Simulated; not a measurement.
Fractional charge and spin in the 6d shell of bohrium: the spin-up occupation runs from 3 to 4 and the spin-down occupation from 0 to 1; the fullest corner is Bh2+, [Rn] 5f14 6d(up 4, down 1). All-electron calculation, scalar-relativistic Kohn-Sham, LDA (Slater exchange, Perdew-Wang correlation), spin-polarised, spherical densities, point nucleus. Program: a radial shooting solver on a logarithmic mesh with Libxc functionals. Energy (eV) minus the two flat planes that join the four corners (they meet along the diagonal where the two added fractions sum to one electron); zero is where a piecewise linear energy would lie.

down \ up       3    3.25     3.5    3.75       4
0           0.000  -1.064  -1.411  -1.052   0.000
0.25       -1.023  -1.342  -0.956   0.122  -0.938
0.5        -1.358  -0.944   0.162  -0.873  -1.242
0.75       -1.014   0.120  -0.887  -1.231  -0.925
1           0.000  -0.978  -1.295  -0.964   0.000

Corners above the fullest one (they belong to Bh3+ and the next ion): (up 4, down 0) 24.632 eV, (up 3, down 1) 26.488 eV, (up 3, down 0) 62.389 eV. With half an added electron in each spin the energy lies 0.162 eV from the planes, and with half an added electron in spin up alone -1.411 eV. The planes are only a guide here: the flat-plane condition holds for ground states with one frontier orbital, while this shell is degenerate and averaged over m.

Cost: 25 timed runs behind this took 0.42 to 0.45 s of wall time each (median 0.43 s), on one thread (processor not recorded).
